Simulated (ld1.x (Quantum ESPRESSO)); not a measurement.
## PBE RRKJ dataset for Nb, scalar-relativistic all-electron reference.

- Element: Nb
- Generator: ld1.x (Quantum ESPRESSO) 7.5
- Type: norm-conserving RRKJ (Kleinman–Bylander form)
- Functional: PBE
- Relativity: scalar-relativistic
- Frozen core: [Kr]
- Valence charge: 5
- Reference configuration: 4d4 5s0.5 5p0.5
- Partial waves: 5s (bound): rc 2.15 bohr; 5p (bound): rc 4.20 bohr; 4d (bound): rc 2.10 bohr
- Local potential: all-electron potential smoothed inside 2.35 bohr (lloc = -2)
- Core correction: a·sin(br)/r model core, default radius (core density twice the valence density)
- rho0: 0.001

Does the generator finish with these settings?

No. ld1.x (Quantum ESPRESSO) 7.5 stopped with "compute_chi: n is too large": the Bessel-function wave could not be built (negative determinant in compute_phi), and the routine for χ then failed on it.

The calculation behind this lasted 0.13 s of wall time on one thread (processor not recorded).
